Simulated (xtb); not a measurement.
HMoO3, charge +1, triplet, geometry from GFN2-xTB of the parent state (such geometries of metal compounds can be far from the true shape) (the multiplicity is a formal guess); GFN1-xTB (xtb 6.7.1).

xtb was given this input:
```
$ xtb mol.xyz --gfn 1 --chrg 1 --uhf 2 --json

# file mol.xyz
5

Mo     0.02084775    -0.02422155     0.01920001
O      1.54068626    -0.42440763    -0.43828039
O     -0.52122195    -0.76003726     1.37716982
O     -0.94358242     1.09628299    -0.86900499
H     -1.48266043     1.72260035    -1.36547617
```

It wrote (shortened):

```
   ID    Z sym.   atoms
    1   42 Mo     1
    2    8 O      2-4
    3    1 H      5

           -------------------------------------------------
          |                Calculation Setup                |
           -------------------------------------------------

           -------------------------------------------------
          |                 G F N 1 - x T B                 |
           -------------------------------------------------

          ...................................................
          :                      SETUP                      :
          :.................................................:
          :  # basis functions                  24          :
          :  # atomic orbitals                  23          :
          :  # shells                           11          :
          :  # electrons                        24          :
          :  # halogen bonds                     0          :
          :  max. iterations                   250          :
          :  Hamiltonian                  GFN1-xTB          :
          :  restarted?                      false          :
          :  GBSA solvation                  false          :
          :  PC potential                    false          :
          :  electronic temp.          300.0000000     K    :
          :  accuracy                    1.0000000          :
          :  -> integral cutoff          0.2500000E+02      :
          :  -> integral neglect         0.1000000E-07      :
          :  -> SCF convergence          0.1000000E-05 Eh   :
          :  -> wf. convergence          0.2000000E-04 e    :
          :  Broyden damping             0.4000000          :
          :  net charge                          1          :
          :  unpaired electrons                  2          :
          ...................................................

 iter      E             dE          RMSdq      gap      omega  full diag
   1    -16.2295214 -0.162295E+02  0.876E+00    2.41       0.0  T
   2    -16.2737739 -0.442525E-01  0.447E+00    2.58       1.0  T
   3    -16.1332450  0.140529E+00  0.431E+00    2.65       1.0  T
   4    -16.2670454 -0.133800E+00  0.195E+00    2.55       1.0  T
   5    -16.2810508 -0.140054E-01  0.105E+00    2.58       1.0  T
   6    -16.2847502 -0.369938E-02  0.812E-01    2.59       1.0  T
   7    -16.2879997 -0.324955E-02  0.489E-01    2.61       1.0  T
   8    -16.2894326 -0.143288E-02  0.231E-01    2.63       1.0  T
   9    -16.2899486 -0.516033E-03  0.687E-03    2.63       6.5  T
  10    -16.2899448  0.382620E-05  0.216E-02    2.63       2.1  T
  11    -16.2899446  0.239776E-06  0.221E-02    2.63       2.0  T
  12    -16.2899488 -0.425313E-05  0.408E-03    2.63      11.0  T
  13    -16.2899490 -0.148980E-06  0.537E-04    2.63      83.2  T
  14    -16.2899490 -0.248447E-08  0.116E-04    2.63     384.3  T
  15    -16.2899490 -0.123219E-09  0.753E-06    2.63    5942.8  T

   *** convergence criteria satisfied after 15 iterations ***

 transition dipole moment (au) for excitation:          12          13
     X       Y       Z
   0.0886   0.0144  -0.0780  total (au/Debye):    0.119   0.302
 dE (eV)             :    3.733
 oscillator strength :  0.18282E-02

         :::::::::::::::::::::::::::::::::::::::::::::::::::::
         ::                     SUMMARY                     ::
         :::::::::::::::::::::::::::::::::::::::::::::::::::::
         :: total energy             -16.174070201666 Eh    ::
         :: gradient norm              0.067448594032 Eh/a0 ::
         :: HOMO-LUMO gap              2.625846975634 eV    ::
         ::.................................................::
         :: SCC energy               -16.289948982255 Eh    ::
         :: -> electrostatic           0.336634657328 Eh    ::
         :: repulsion energy           0.117127970802 Eh    ::
         :: dispersion energy         -0.001249190213 Eh    ::
         :: halogen bond corr.         0.000000000000 Eh    ::
         :: add. restraining           0.000000000000 Eh    ::
         :: total charge               1.000000000000 e     ::
         :::::::::::::::::::::::::::::::::::::::::::::::::::::

           -------------------------------------------------
          |                Property Printout                |
           -------------------------------------------------

    * Orbital Energies and Occupations

         #    Occupation            Energy/Eh            Energy/eV
      -------------------------------------------------------------
         1        2.0000           -1.0426127             -28.3709
         2        2.0000           -1.0145091             -27.6062
         3        2.0000           -1.0008938             -27.2357
         4        2.0000           -0.8701564             -23.6782
         5        2.0000           -0.8113965             -22.0792
         6        2.0000           -0.8082448             -21.9935
         7        2.0000           -0.8027479             -21.8439
         8        2.0000           -0.7925367             -21.5660
         9        2.0000           -0.7857915             -21.3825
        10        2.0000           -0.7847970             -21.3554
        11        1.9286           -0.7673665             -20.8811
        12        1.0714           -0.7624916             -20.7485
        13        1.0000           -0.6253009             -17.0153 (HOMO)
        14                         -0.5288028             -14.3895 (LUMO)
        15                         -0.5177566             -14.0889
        16                         -0.3998363             -10.8801
        17                         -0.3967919             -10.7973
        18                         -0.3762107             -10.2372
        19                         -0.3311766              -9.0118
        20                          0.0346456               0.9428
        21                          0.0639714               1.7407
        22                          0.0805306               2.1913
        23                          0.2315422               6.3006
      -------------------------------------------------------------
                  HL-Gap            0.0964981 Eh            2.6258 eV
             Fermi-level           -0.6709904 Eh          -18.2586 eV

  Mulliken/CM5 charges         n(s)   n(p)   n(d)
     1Mo    2.15786  2.86468   0.704  0.881  2.258
     2O    -0.48361 -0.73597   1.731  4.753  0.000
     3O    -0.48361 -0.73597   1.731  4.753  0.000
     4O    -0.66182 -1.03022   1.689  4.973  0.000
     5H     0.47117  0.63749   0.529  0.000  0.000

Wiberg/Mayer (AO) data.
largest (>0.10) Wiberg bond orders for each atom

 ---------------------------------------------------------------------------
     #   Z sym  total        # sym  WBO       # sym  WBO       # sym  WBO
 ---------------------------------------------------------------------------
     1  42 Mo   4.613 --     2 O    1.662     3 O    1.662     4 O    1.257
     2   8 O    2.001 --     1 Mo   1.662     3 O    0.279
     3   8 O    2.001 --     1 Mo   1.662     2 O    0.279
     4   8 O    2.110 --     1 Mo   1.257     5 H    0.740
     5   1 H    0.778 --     4 O    0.740
 ---------------------------------------------------------------------------

Topologies differ in total number of bonds
Writing topology from bond orders to xtbtopo.mol

 dipole moment from electron density (au)
     X       Y       Z
  -1.3194   1.5329  -1.2151  total (Debye):    5.997

           -------------------------------------------------
          | TOTAL ENERGY              -16.174070201666 Eh   |
          | GRADIENT NORM               0.067448594032 Eh/α |
          | HOMO-LUMO GAP               2.625846975634 eV   |
           -------------------------------------------------

normal termination of xtb
```
